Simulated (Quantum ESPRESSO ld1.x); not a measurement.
Values are calculated unless marked as measured or tabulated.
Es II, configuration [Rn] 5f10 7s2 (not the ground configuration). Level of theory: Dirac Kohn-Sham, relativistic LDA (MacDonald-Vosko exchange, VWN5 correlation), spin-unpolarised, spherical densities, point nucleus; open shells are shared between the two j in proportion to 2j + 1 (ld1.x of Quantum ESPRESSO 7.5).

Radial electron density D(r) = 4 pi r^2 rho(r):

r (bohr)  D(r) (e/bohr)
0.002877          103.3
0.00393           129.2
0.005412          150.8
0.007394          160.0
0.01018           154.0
0.01391           141.3
0.01916           142.2
0.02617           168.5
0.03604           194.0
0.04924           179.6
0.06781           158.8
0.09263           184.7
0.1276            177.4
0.1743            126.8
0.2381            140.5
0.3279            115.3
0.4479            57.97
0.6169            48.99
0.8427            34.61
1.161             19.23
1.585             9.657
2.183             3.398
2.983             1.286
4.108            0.4924
5.612           0.09441
7.728          0.005183

D(r) has 4 maxima, at r = 0.00763, 0.0378, 0.107, 0.258 bohr, and minima at 0.0163, 0.0667, 0.187 bohr, inside which lie 2.12, 10.82, 30.34 electrons.

Run time: the run behind this needed 2 s (wall time) on one thread (processor not recorded).
